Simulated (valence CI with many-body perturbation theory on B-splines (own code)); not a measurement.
**Energy levels of Rf²²⁺**

Computed by relativistic CI+MBPT: four valence electrons over a frozen Dirac-Fock core [Xe] 4f14 5d10, a basis of 8 s, 8 p, 9 d, 9 f, 6 g, 3 h, 2 i functions for each j, with the one-electron correlation potential Σ1 (screened to all orders), the two-electron term Σ2, the three-electron term Σ3, Breit, model QED; selected single and double excitations, second order for the rest (own B-spline code, finite nucleus).

No measured spectrum was set against this ion. As an estimate, terms of the open shell hold to a few per cent of their energy, and close levels can change places; configurations with another count of f electrons can be misplaced by thousands of cm⁻¹. Core correlation moves these levels by up to 15000 cm⁻¹, and in measured spectra 5 to 20 % of such shifts remained as error; rates that hang on mixing are uncertain with them. The start configuration was taken from a lighter ion of the sequence.

Levels 1 to 45 of 67, with energies above the lowest level, (5f5/2^2 6s^2) J=4. "Leading %" is the weight of the configuration and term that name the level; weights of strongly mixed levels are sums over their largest components and can fall short. In the jj column 3d3/2^4 stands for four electrons in 3d with j = 3/2.

| No. | Configuration | Term | J | E (eV) | Leading % | Leading jj | g | Second component |
| --- | --- | --- | --- | --- | --- | --- | --- | --- |
| 1 | 5f2 6s2 | 3H | 4 | 0.000 | 82 | 5f5/2^2 6s^2 (98 %) | 0.837 | 16 % 5f2 6s2 1G |
| 2 | 5f2 6s2 | 3F | 2 | 1.489 | 74 | 5f5/2^2 6s^2 (94 %) | 0.762 | 23 % 5f2 6s2 1D |
| 3 | 5f2 6s2 | 3H | 5 | 4.373 | 99 | 5f5/2 5f7/2 6s^2 (99 %) | 1.031 |  |
| 4 | 5f2 6s2 | 1G | 4 | 5.254 | 44 | 5f5/2 5f7/2 6s^2 (98 %) | 1.071 | 40 % 5f2 6s2 3F |
| 5 | 5f2 6s2 | 3F | 3 | 5.274 | 99 | 5f5/2 5f7/2 6s^2 (99 %) | 1.081 |  |
| 6 | 5f2 6s2 | 3P | 0 | 5.704 | 80 | 5f5/2^2 6s^2 (92 %) |  | 18 % 5f2 6s2 1S |
| 7 | 5f2 6s2 | 3H | 6 | 7.034 | 60 | 5f5/2 5f7/2 6s^2 (76 %) | 1.099 | 39 % 5f2 6s2 1I |
| 8 | 5f2 6s2 | 3P | 2 | 7.513 | 46 | 5f5/2 5f7/2 6s^2 (92 %) | 1.163 | 33 % 5f2 6s2 1D |
| 9 | 5f2 6s2 | 3P | 1 | 8.595 | 99 | 5f5/2 5f7/2 6s^2 (99 %) | 1.499 |  |
| 10 | 5f2 6s2 | 3F | 4 | 10.042 | 57 | 5f7/2^2 6s^2 (99 %) | 1.136 | 39 % 5f2 6s2 1G |
| 11 | 5f2 6s2 | 1I | 6 | 10.362 | 60 | 5f7/2^2 6s^2 (76 %) | 1.063 | 39 % 5f2 6s2 3H |
| 12 | 5f3 6s | 5I° | 4 | 10.868 | 74 | 5f5/2^3 6s (90 %) | 0.655 | 22 % 5f3 6s 3H° |
| 13 | 5f3 6s | 5I° | 5 | 12.106 | 51 | 5f5/2^3 6s (82 %) | 0.937 | 19 % 5f3 6s 3H° |
| 14 | 5f2 6s2 | 3P | 2 | 12.485 | 50 | 5f7/2^2 6s^2 (96 %) | 1.235 | 43 % 5f2 6s2 1D |
| 15 | 5f3 6s | 5F° | 1 | 13.780 | 54 | 5f5/2^3 6s (87 %) | 0.313 | 35 % 5f3 6s 3D° |
| 16 | 5f3 6s | 5F° | 2 | 14.307 | 33 | 5f5/2^3 6s (86 %) | 1.159 | 26 % 5f3 6s 3D° |
| 17 | 5f3 6s | 5I° | 6 | 15.188 | 81 | 5f5/2^2 5f7/2 6s (90 %) | 1.070 | 9 % 5f3 6s 3I° |
| 18 | 5f3 6s | 5G° | 2 | 15.315 | 64 | 5f5/2^3 6s (83 %) | 0.523 | 22 % 5f3 6s 3F° |
| 19 | 5f3 6s | 5I° | 5 | 15.796 | 42 | 5f5/2^2 5f7/2 6s (79 %) | 0.962 | 22 % 5f3 6s 3I° |
| 20 | 5f3 6s | 5G° | 3 | 16.000 | 35 | 5f5/2^3 6s (73 %) | 1.062 | 20 % 5f3 6s 5F° |
| 21 | 5f3 6s | 3G° | 4 | 16.875 | 32 | 5f5/2^2 5f7/2 6s (90 %) | 0.982 | 21 % 5f3 6s 3H° |
| 22 | 5f3 6s | 5S° | 2 | 17.058 | 36 | 5f5/2^2 5f7/2 6s (92 %) | 1.423 | 35 % 5f3 6s 5F° |
| 23 | 5f3 6s | 5F° | 3 | 17.196 | 49 | 5f5/2^2 5f7/2 6s (94 %) | 1.089 | 27 % 5f3 6s 5G° |
| 24 | 5f3 6s | 5I° | 7 | 17.222 | 67 | 5f5/2^2 5f7/2 6s (65 %) | 1.130 | 22 % 5f3 6s 3K° |
| 25 | 5f3 6s | 3I° | 5 | 17.482 | 44 | 5f5/2^2 5f7/2 6s (98 %) | 1.061 | 24 % 5f3 6s 3G° |
| 26 | 5f2 6s2 | 1S | 0 | 17.497 | 80 | 5f7/2^2 6s^2 (92 %) |  | 19 % 5f2 6s2 3P |
| 27 | 5f3 6s | 5F° | 4 | 18.316 | 49 | 5f5/2^2 5f7/2 6s (80 %) | 1.175 | 15 % 5f3 6s 1G° |
| 28 | 5f3 6s | 3K° | 6 | 18.395 | 55 | 5f5/2^2 5f7/2 6s (95 %) | 0.941 | 35 % 5f3 6s 3I° |
| 29 | 5f3 6s | 5F° | 1 | 18.404 | 28 | 5f5/2^2 5f7/2 6s (88 %) | 1.035 | 22 % 5f3 6s 3P° |
| 30 | 5f3 6s | 3F° | 2 | 18.591 | 27 | 5f5/2^2 5f7/2 6s (81 %) | 1.127 | 21 % 5f3 6s 5S° |
| 31 | 5f3 6s | 5I° | 8 | 18.719 | 44 | 5f5/2^2 5f7/2 6s (65 %) | 1.160 | 40 % 5f3 6s 3K° |
| 32 | 5f3 6s | 5G° | 4 | 18.764 | 58 | 5f5/2^2 5f7/2 6s (86 %) | 1.083 | 12 % 5f3 6s 1G° |
| 33 | 5f3 6s | 3G° | 3 | 18.886 | 50 | 5f5/2^2 5f7/2 6s (85 %) | 0.994 | 11 % 5f3 6s 3F° |
| 34 | 5f3 6s | 5D° | 0 | 19.362 | 67 | 5f5/2^2 5f7/2 6s (99 %) |  | 33 % 5f3 6s 3P° |
| 35 | 5f3 6s | 3D° | 3 | 19.455 | 22 | 5f5/2^2 5f7/2 6s (83 %) | 1.099 | 21 % 5f3 6s 5G° |
| 36 | 5f3 6s | 5G° | 5 | 19.867 | 32 | 5f5/2^2 5f7/2 6s (66 %) | 1.185 | 24 % 5f3 6s 3H° |
| 37 | 5f3 6s | 5D° | 2 | 19.881 | 45 | 5f5/2^2 5f7/2 6s (97 %) | 1.144 | 30 % 5f3 6s 3F° |
| 38 | 5f3 6s | 3L° | 7 | 19.884 | 47 | 5f5/2^2 5f7/2 6s (90 %) | 0.968 | 18 % 5f3 6s 1K° |
| 39 | 5f3 6s | 3H° | 6 | 19.959 | 38 | 5f5/2^2 5f7/2 6s (77 %) | 1.163 | 31 % 5f3 6s 5G° |
| 40 | 5f3 6s | 5D° | 1 | 20.042 | 44 | 5f5/2^2 5f7/2 6s (97 %) | 1.317 | 21 % 5f3 6s 1P° |
| 41 | 5f3 6s | 3G° | 3 | 20.678 | 52 | 5f5/2^2 5f7/2 6s (94 %) | 1.016 | 23 % 5f3 6s 5D° |
| 42 | 5f3 6s | 1K° | 7 | 20.893 | 32 | 5f5/2 5f7/2^2 6s (57 %) | 1.066 | 30 % 5f3 6s 3K° |
| 43 | 5f3 6s | 3I° | 5 | 20.941 | 46 | 5f5/2^2 5f7/2 6s (78 %) | 1.003 | 22 % 5f3 6s 1H° |
| 44 | 5f3 6s | 3D° | 1 | 21.093 | 57 | 5f5/2^2 5f7/2 6s (83 %) | 0.823 | 27 % 5f3 6s 3P° |
| 45 | 5f3 6s | 3D° | 2 | 21.183 | 31 | 5f5/2^2 5f7/2 6s (63 %) | 1.053 | 26 % 5f3 6s 1D° |

Where two levels of one J and parity lie close, their mixing, g and order are uncertain.

The ionisation energy to 5f 6s2 2F°_5/2 of the next ion comes out as 506.71 eV. All 67 levels together are meant to be complete up to 24.823 eV.

Time and hardware: the calculation behind this took 7.4 min of wall time on one thread of Arm Neoverse V1. The host was shared with other jobs, which can slow a run.
